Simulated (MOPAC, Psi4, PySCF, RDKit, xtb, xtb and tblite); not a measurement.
Two geometries of SMILES CCCCC(F)(F)F, relaxed at GFN2-xTB with one dihedral held; other torsions can differ between them too.

Structure A

```
17

C      2.6210     0.2842    -0.2542
C      1.3362    -0.4648     0.0817
C      0.0385     0.2852    -0.2590
C      0.1588     1.2343    -1.4529
C     -1.1780     1.8743    -1.7588
F     -1.1033     2.7189    -2.8024
F     -1.6570     2.5903    -0.7295
F     -2.1260     0.9765    -2.0693
H      3.4762    -0.2910     0.0927
H      2.6481     1.2542     0.2378
H      2.7273     0.4294    -1.3251
H      1.3499    -1.4105    -0.4661
H      1.3240    -0.7070     1.1444
H     -0.2665     0.8818     0.6049
H     -0.7538    -0.4390    -0.4529
H      0.4737     0.6999    -2.3514
H      0.8631     2.0404    -1.2491
```

Structure B

```
17

C     -2.5183     0.3476    -0.3267
C     -1.3149    -0.4672     0.1299
C     -0.0055     0.2575    -0.1721
C      1.2047    -0.5576     0.2850
C      2.4982     0.1660    -0.0198
F      3.5748    -0.5359     0.3738
F      2.6613     0.4026    -1.3306
F      2.5804     1.3572     0.5932
H     -3.4420    -0.1815    -0.1066
H     -2.5435     1.3087     0.1815
H     -2.4727     0.5280    -1.3981
H     -1.3180    -1.4352    -0.3756
H     -1.3870    -0.6523     1.2037
H      0.0694     0.4411    -1.2460
H      0.0003     1.2248     0.3347
H      1.1716    -0.7317     1.3621
H      1.2393    -1.5216    -0.2261
```

Task: Which is lower in energy at the level B3LYP-D3(BJ)/def2-SVP // GFN2-xTB (Psi4), and by how much?

Result: B is lower, by 2.75 kcal/mol (dihedral C1–C2–C3–C4: 30° in A, 180° in B).

E(B) − E(A) in kcal/mol at the other levels, on the same two geometries: GFN2-xTB (xtb and tblite) -2.60; MMFF94 // GFN2-xTB (RDKit) -3.38; B3LYP/def2-SVP // GFN2-xTB (Psi4) -3.22; PBE/def2-SVP // GFN2-xTB (Psi4) -3.00; PBE-D3(BJ)/def2-SVP // GFN2-xTB (Psi4) -2.72; UFF // GFN2-xTB (RDKit) -5.24; AM1, restricted, heats of formation // GFN2-xTB (MOPAC) -2.52; PM6, restricted, heats of formation // GFN2-xTB (MOPAC) -2.29; GFN1-xTB // GFN2-xTB (xtb) -2.04; restricted B3LYP/6-31G*, spherical d, density fitting // GFN2-xTB (PySCF) -3.33; restricted Hartree-Fock/STO-3G // GFN2-xTB (PySCF) -3.41; restricted Hartree-Fock/6-31G*, spherical d, density fitting // GFN2-xTB (PySCF) -3.78; restricted MP2 (frozen core)/6-31G*, spherical d // GFN2-xTB (PySCF) -3.14.
